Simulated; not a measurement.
Geometry optimisation, DFT LDA, scalar-relativistic, plane waves, PAW.

The input (input.yaml):

```yaml
crystal:
  lattice:
    - [7.398, 0.0, 0.0]
    - [-3.699, 6.406856, 0.0]
    - [0.0, 0.0, 11.0]
  atoms:
    - { symbol: C, position: [0.0, 0.0, 0.0909091] }
    - { symbol: C, position: [0.2222222, 0.1111111, 0.0909091] }
    - { symbol: C, position: [0.0, 0.3333333, 0.0909091] }
    - { symbol: C, position: [0.2222222, 0.4444444, 0.0909091] }
    - { symbol: C, position: [0.0, 0.6666667, 0.0909091] }
    - { symbol: C, position: [0.2222222, 0.7777778, 0.0909091] }
    - { symbol: C, position: [0.3333333, 0.0, 0.0909091] }
    - { symbol: C, position: [0.5555556, 0.1111111, 0.0909091] }
    - { symbol: C, position: [0.3333333, 0.3333333, 0.0909091] }
    - { symbol: C, position: [0.5555556, 0.4444444, 0.0909091] }
    - { symbol: C, position: [0.3333333, 0.6666667, 0.0909091] }
    - { symbol: C, position: [0.5555556, 0.7777778, 0.0909091] }
    - { symbol: C, position: [0.6666667, 0.0, 0.0909091] }
    - { symbol: C, position: [0.8888889, 0.1111111, 0.0909091] }
    - { symbol: C, position: [0.6666667, 0.3333333, 0.0909091] }
    - { symbol: C, position: [0.8888889, 0.4444444, 0.0909091] }
    - { symbol: C, position: [0.6666667, 0.6666667, 0.0909091] }
    - { symbol: C, position: [0.8888889, 0.7777778, 0.0909091] }
    - { symbol: C, position: [0.1271994, 0.5702577, 0.1663636], spin: 1.0 }
    - { symbol: H, position: [0.1168515, 0.7040219, 0.1990909] }
    - { symbol: H, position: [-0.0062021, 0.42567, 0.1990909] }
    - { symbol: H, position: [0.2710492, 0.5797825, 0.1990909] }
magnetization:
  spin_polarized: true
basis:
  ecutwfc: 420.0
kpoints:
  mp_grid: { grid: [2, 2, 1] }
hamiltonian:
  xc: lda
scf:
  occupations: { method: gaussian, width: 0.02 }
  lower_state_search: "off"
relax:
  f_tol: 0.03
  max_steps: 60
  adjacent_minimum: "off"
```

Command:

```bash
$ dft run input.yaml --threads 2 --pin off --max-ram 5120MiB --backend cpu --events-out ev --progress --plain --runs-dir out
```

Question: Where does it end, and by what steps?

Answer: The run converged. Limits of this set-up: coarse k mesh, slab without dipole correction. After 15 steps the energy has fallen by 19.680 eV; H20 moved furthest, 1.92 Å. The start is strongly strained (largest force component 13 eV/Å), so its close contacts needn't be bonds. Parted: C3–C19 (1.73 → 3.17 Å), C4–C19 (1.64 → 2.42 Å), C5–C19 (1.66 → 3.17 Å), C6–C19 (1.57 → 2.42 Å), C16–C19 (1.74 → 3.46 Å).

```tsv
step	energy less start (eV)	largest force component (eV/Å)	accepted
0	0.0000	12.713	yes
1	-5.9721	12.964	yes
2	-11.3770	9.652	yes
3	-14.6554	6.289	yes
4	-16.6726	2.384	yes
5	-17.6963	0.944	yes
6	-18.2618	0.432	yes
7	-18.5678	0.991	yes
8	-18.9064	1.298	yes
9	-19.2244	1.681	yes
10	-19.4460	1.164	yes
11	-19.6185	0.458	yes
12	-19.6658	0.190	yes
13	-19.6767	0.129	yes
14	-19.6793	0.051	yes
15	-19.6796	0.022	yes
```

```xyz
22
Lattice="7.3980 0.0000 0.0000 -3.6990 6.4069 0.0000 0.0000 0.0000 11.0000" Properties=species:S:1:pos:R:3
C -0.212 -0.113 0.712
C 1.018 0.598 0.720
C -1.438 2.019 0.764
C -0.212 2.706 0.824
C -2.677 4.165 0.764
C -1.469 4.884 0.822
C 2.249 -0.116 0.764
C 3.487 0.600 0.790
C 1.015 2.019 0.765
C 2.255 2.734 0.790
C -0.212 4.158 1.192
C 1.046 4.885 0.825
C 4.727 -0.117 0.764
C 5.957 0.597 0.717
C 3.488 2.022 0.788
C 4.720 2.735 0.789
C 2.255 4.166 0.765
C 3.487 4.874 0.719
C -0.215 4.159 2.756
H -0.214 5.197 3.123
H -1.115 3.642 3.122
H 0.683 3.640 3.125
```

The run took 120 s on 2 threads of Intel(R) Xeon(R) Platinum 8488C (Sapphire Rapids), on a shared host, peak memory 1.1 GiB.
